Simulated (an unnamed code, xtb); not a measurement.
**Isomers of C3H5NOSSi in order of energy**

3 gas-phase structures of C3H5NOSSi, from a drawn sample of its isomers (lower ones may exist). Each was relaxed with GFN2-xTB; where two conformers were screened, the lower at r2SCAN-D4/def2-SVP//GFN2-xTB is listed:

A. `[SiH3]Oc1cscn1`, a singlet
B. `[SiH3]Sc1cocn1`, a singlet
C. `[SiH3]Oc1ccns1`, a singlet

Task: Estimate their order in r2SCAN-D4/def2-SVP//GFN2-xTB energy at these geometries, lowest first.

Result: Calculated order at r2SCAN-D4/def2-SVP//GFN2-xTB: A (0.0), C (12.6), B (14.0) kcal/mol.

Energies above the lowest of each column, in kcal/mol; the last columns are at r2SCAN-D4/def2-SVP geometries:

```
structure  GFN2-xTB  HF/STO-3G  r2SCAN-D4/def2-SVP//GFN2-xTB  r2SCAN-D4/def2-SVP  CCSD(T)/def2-SVP + ΔMP2/def2-TZVPP
        A       0.0        0.3                           0.0                 0.0                                 0.0
        C       5.2        7.9                          12.6                12.1                                 9.2
        B      16.6        0.0                          14.0                13.9                                18.7
```

Every level run on A puts it lowest or level with the lowest. Flexible structures stand in one conformer each, not always the lowest. The ΔMP2 step shifts differences by up to 8.6 kcal/mol, which makes them less sure. ΔMP2 is the change of the MP2 energy from the smaller to the larger basis.

Programs: unnamed code, xtb 6.7.1.

Wall-clock times with 12 atoms in the input: unnamed code (15 runs), 0.18 to 22 s each. They ran on 4 threads of Arm Neoverse V1. The times give a sense of scale. The hosts were shared with other jobs. The unnamed code was a development build.
